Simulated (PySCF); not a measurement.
## Computed properties of Al(Me)(OH)2(OH2) (CH₇AlO₃), SMILES O.[CH3][Al]([OH])[OH] (of its parts, which are bonded in the computed structure), neutral, multiplicity 1

Al(Me)(OH)2(OH2) (CH7AlO3), SMILES O.[CH3][Al]([OH])[OH] (of its parts, which are bonded in the computed structure), neutral, multiplicity 1. The structure is a stationary point at PBE0-D3(BJ)/def2-SVP. Other conformers were not sampled. All values are computed for the isolated molecule unless a solvent is named; none is compared with measurement here.

**Structure.** All 30 harmonic modes at PBE0-D3(BJ)/def2-SVP (PySCF) are real, so it is a minimum.

**Vibrations.** The strongest infrared lines (harmonic, unscaled, degenerate partners summed) lie at 710 cm⁻¹ (356 km/mol, H 57 %, O 39 %), 3785 cm⁻¹ (217 km/mol, H 93 %), 574 cm⁻¹ (216 km/mol, H 86 %, O 13 %). The softest mode is at 45 cm⁻¹ and the zero-point energy is 55.6 kcal/mol.

**Electronic structure.** HF/def2-TZVP (PySCF) places the frontier levels at -11.00 and 2.93 eV, a gap of 13.93 eV, and gives a dipole moment of 0.72 D and a mean polarisability of 43.9 bohr³. PBE/def2-TZVP (PySCF) at the same geometry gives -6.21 and -0.59 eV, so its gap is 8.31 eV narrower. An orbital gap is neither the optical nor the fundamental gap.

**Excitations.** TDA-PBE0/def2-SVPD (PySCF) has S1 at 6.43 eV (193 nm, f = 0.132, bright); the most intense of the 10 singlets computed lies at 6.43 eV (f = 0.13). T1 (TDA) is at 6.12 eV, 0.31 eV under S1. TDA-PBE/def2-SVPD (PySCF) puts S1 at 5.45 eV. No vertical singlet excitation falls in the visible range (under 3.1 eV).

**NMR.** GIAO shifts at B3LYP/pcSseg-1 (PySCF) (non-relativistic, atoms alike by connectivity averaged): ¹³C at -16.0 ppm against TMS; ¹H from -0.5 to 4.4 ppm against TMS.
